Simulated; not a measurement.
Sg3+, 103 electrons, occupied as [Xe] 4f14 5d10 5f14 6s1 6p6 6d4 (not the ground configuration). Calculated with a radial shooting solver on a logarithmic mesh with Libxc functionals: scalar-relativistic Kohn-Sham, AM05, spin-polarised, spherical densities, finite nucleus; open shells are filled with parallel spins first (spin-orbit coupling, left out, can overturn this in heavy ions); Fermi nuclear charge, rms radius 5.97 fm (estimated from 0.836 A^(1/3) + 0.57 fm).

Unscreened Slater integrals over Kohn-Sham orbitals (cm^-1). They are taken over the spin-up orbitals.

integral,value
"F0(6d,6d)",103860
"F2(6d,6d)",56089
"F4(6d,6d)",37734
"F0(6d,5f)",128540
"F2(6d,5f)",39390
"F4(6d,5f)",19968
"G1(6d,5f)",16025
"G3(6d,5f)",13536
"G5(6d,5f)",10661
"F0(6d,6p)",118870
"F2(6d,6p)",58363
"G1(6d,6p)",64955
"G3(6d,6p)",40981
"F0(6d,6s)",124830
"G2(6d,6s)",30486
"F0(5f,5f)",232300
"F2(5f,5f)",117130
"F4(5f,5f)",77403
"F6(5f,5f)",57222
"F0(5f,6p)",170640
"F2(5f,6p)",70886
"G2(5f,6p)",38728
"G4(5f,6p)",29879
"F0(5f,6s)",200400
"G3(5f,6s)",56747
"F0(6p,6p)",146890
"F2(6p,6p)",80649
"F0(6p,6s)",161230
"G1(6p,6s)",96611
"F0(6s,6s)",183410

Derived for the open shells (J is the average intra-shell exchange parameter used in DFT+U). 6d: Racah B = F2/49 - 5 F4/441 = 716.9 cm^-1, C = 35 F4/441 = 2995 cm^-1, C/B = 4.18, F4/F2 = 0.673, J = (F2 + F4)/14 = 6702 cm^-1.

The calculation behind this took 0.46 s on one thread (processor not recorded).
